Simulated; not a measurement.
Reactions of FGeH3OSi (`[F][Ge][O][SiH3]`).

Calculated with an electronic-structure code (gas phase, PBE0-D4/def2-TZVP geometries, no zero-point term in ΔE). CCSD(T)/CBS is the MP2 limit (def2-TZVPP, def2-QZVPP) plus CCSD(T) − MP2 in def2-TZVPP, frozen cores. This one scheme is used for every species. DFT in def2-TZVPP. def2 core potentials past Kr. For Br, Cd, Ge outer-core shells are correlated without core-valence functions, which leaves a few kJ/mol of doubt a bond. Scalar relativity is left out up to krypton. One conformer a species, not always the lowest.

| reaction | r2SCAN-D4 (kJ/mol) | ωB97X-V (kJ/mol) | CCSD(T)/CBS(def2) (kJ/mol) |
| --- | --- | --- | --- |
| `[F][Ge][O][SiH3]` + `BS[SiH2][SiH2]C` → `BS[SiH2][SiH2][SiH3]` + `C[O][Ge][F]` | 172 | 174 | 181 |
| `[F][Ge][O][SiH3]` + `[OH][Cd][Cl]` → `[SiH3][O][Cd][Cl]` + `[OH][Ge][F]` | -10 | -12 | -8 |
| `[F][Ge][O][SiH3]` + HCl → `[SiH3][O][Ge][Cl]` + H–F | -3 | 3 | -8 |
| `[F][Ge][O][SiH3]` + H₂O → `[OH][Ge][O][SiH3]` + H–F | 33 | 36 | 30 |
| `[F][Ge][O][SiH3]` + NH₃ → `[NH2][Ge][O][SiH3]` + H–F | 61 | 66 | 54 |
| `[F][Ge][O][SiH3]` + `S[SiH2]S` → `[SiH3]S[SiH2]S` + `[OH][Ge][F]` | 28 | 33 | 32 |
| `[F][Ge][O][SiH3]` + `N[SiH](N)S` → `[NH2][Ge][O][SiH3]` + `N[SiH](F)S` | -31 | -26 | -33 |
| `[F][Ge][O][SiH3]` + `CC(C)CN` → `C[CH](C)[Ge][F]` + `NCO[SiH3]` | 167 | 168 | 169 |
| `[F][Ge][O][SiH3]` + `Cl[Si]Cl` → `[SiH3][O][Ge][Cl]` + `F[Si]Cl` | -45 | -45 | -49 |
| `[F][Ge][O][SiH3]` + HBr → `[F][Ge][Br]` + `O[SiH3]` | -24 | -16 | -18 |

Largest T1 diagnostic: 0.015, for `C[O][Ge][F]`.

Wall times of runs on species here (2 to 16 atoms): PBE0-D4/def2-TZVPP single point (26 runs), 0.15 to 6 s each; r2SCAN-D4/def2-TZVPP single point (26 runs), 0.45 to 8 s each; PBE0-D4/def2-TZVP relaxation (26 runs), 0.65 to 99 s each; PBE0-D4/def2-TZVP vibrational analysis (24 runs), 0.8 s to 5.1 min each. They ran on 2 to 4 threads of various AMD EPYC, Arm Neoverse and Intel Xeon processors (where recorded). Some hosts were shared, so the times are rough. The program was a development build.
